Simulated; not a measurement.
`C[O][Al]([OH])[Cl]` and `C[CH2][Al]([OH])[Cl]` differ in one atom or group.

PBE0-D4/def2-TZVP geometries, multiplicity 1. Each molecule was computed in one conformer, which needn't be the lowest.

```csv
property,`C[O][Al]([OH])[Cl]`
"ideal-gas entropy at 298 K and 1 bar (rigid rotor, harmonic PBE0-D4/def2-TZVP) / J/(mol·K)",364
zero-point energy (PBE0-D4/def2-TZVP) / kJ/mol,151.7
HOMO energy (PBE/def2-TZVPP) / eV,-6.83
LUMO energy (PBE/def2-TZVPP) / eV,-1.48
HOMO energy (ωB97M-V/def2-TZVPP) / eV,-10.80
HOMO–LUMO gap (B3LYP/def2-TZVPP) / eV,7.23
```

Give the same properties after the change, and the shifts. (Best estimate.)

The calculation gave: 
| property | `C[CH2][Al]([OH])[Cl]` | shift |
| --- | --- | --- |
| ideal-gas entropy at 298 K and 1 bar (rigid rotor, harmonic PBE0-D4/def2-TZVP) / J/(mol·K) | 374 | 10 |
| zero-point energy (PBE0-D4/def2-TZVP) / kJ/mol | 210.5 | 58.8 |
| HOMO energy (PBE/def2-TZVPP) / eV | -6.85 | -0.02 |
| LUMO energy (PBE/def2-TZVPP) / eV | -1.07 | 0.41 |
| HOMO energy (ωB97M-V/def2-TZVPP) / eV | -10.36 | 0.44 |
| HOMO–LUMO gap (B3LYP/def2-TZVPP) / eV | 7.37 | 0.14 |

With PBE0 the HOMO rises by 0.25 eV and the LUMO rises by 0.34 eV, so the gap widens by about 0.09 eV. PBE moves the HOMO by -0.02 eV and ωB97M-V by 0.44 eV. The zero-point energy changes by 58.8 kJ/mol with +6 modes. Modes under 60 cm⁻¹, often nearly free rotors, make the harmonic entropy too high.

B3LYP here is the variant with VWN-RPA as its local correlation; programs differ in this.

Positive LUMOs are unbound, so they and the gaps depend on the basis.

Wall times of runs on species here (9 to 11 atoms): PBE0-D4/def2-TZVPP single point (2 runs), 2 to 3 s each; B97M-V/def2-TZVPP single point (2 runs), 5.5 to 9 s each; wB97M-V/def2-TZVPP single point (2 runs), 6.5 to 11 s each; PBE0-D4/def2-TZVP relaxation (2 runs), 20 to 62 s each; PBE0-D4/def2-TZVP vibrational analysis (2 runs), 86 s to 2.5 min each. They ran on 4 threads of Arm Neoverse V2 or Intel Xeon at 2.6 GHz. The hosts were shared, so the times are rough. The program was a development build.
